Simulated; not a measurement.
Start from `[BH2][GeH]1[CH2][O]1` and change one atom or group to get `[F][GeH]1[CH2][O]1`.

PBE0-D4/def2-TZVP geometries, multiplicity 1.

Scalar relativity is left out up to krypton.

```
                                          property  `[BH2][GeH]1[CH2][O]1`
                 HOMO energy (PBE/def2-TZVPP) / eV                   -6.09
              HOMO–LUMO gap (PBE0/def2-TZVPP) / eV                    4.22
    zero-point energy (PBE0-D4/def2-TZVP) / kJ/mol                   152.2
size of the dipole moment (ωB97M-V/def2-TZVPP) / D                    2.01
               HOMO energy (B3LYP/def2-TZVPP) / eV                   -6.81
  size of the dipole moment (B3LYP/def2-TZVPP) / D                    1.86
```

Q: Give the same properties after the change, and the shifts. (Estimate.)

A: the program gave:
```
                                          property  `[F][GeH]1[CH2][O]1`  shift
                 HOMO energy (PBE/def2-TZVPP) / eV                 -6.39  -0.30
              HOMO–LUMO gap (PBE0/def2-TZVPP) / eV                  6.68   2.46
    zero-point energy (PBE0-D4/def2-TZVP) / kJ/mol                 105.3  -46.9
size of the dipole moment (ωB97M-V/def2-TZVPP) / D                  2.76   0.75
               HOMO energy (B3LYP/def2-TZVPP) / eV                 -7.43  -0.62
  size of the dipole moment (B3LYP/def2-TZVPP) / D                  2.72   0.86
```

With PBE0 the HOMO falls by 0.63 eV and the LUMO rises by 1.83 eV, so the gap widens by about 2.46 eV. PBE moves the HOMO by -0.30 eV and ωB97M-V by -0.83 eV. The zero-point energy changes by -46.9 kJ/mol with -6 modes. Dipoles are sizes alone; their direction can turn.

B3LYP here is the variant with VWN-RPA as its local correlation; programs differ in this.

Positive LUMOs are unbound, so they and the gaps depend on the basis.

Wall times of runs on species here (7 to 9 atoms): PBE0-D4/def2-TZVPP single point (2 runs), 3.1 to 4.2 s each; B97M-V/def2-TZVPP single point (2 runs), 9.5 to 16 s each; wB97M-V/def2-TZVPP single point (2 runs), 11 to 19 s each; PBE0-D4/def2-TZVP relaxation (2 runs), 32 to 62 s each; PBE0-D4/def2-TZVP vibrational analysis (2 runs), 1.8 to 3 min each. They ran on 2 threads of Arm Neoverse V1. The hosts were shared, and the program was a development build.
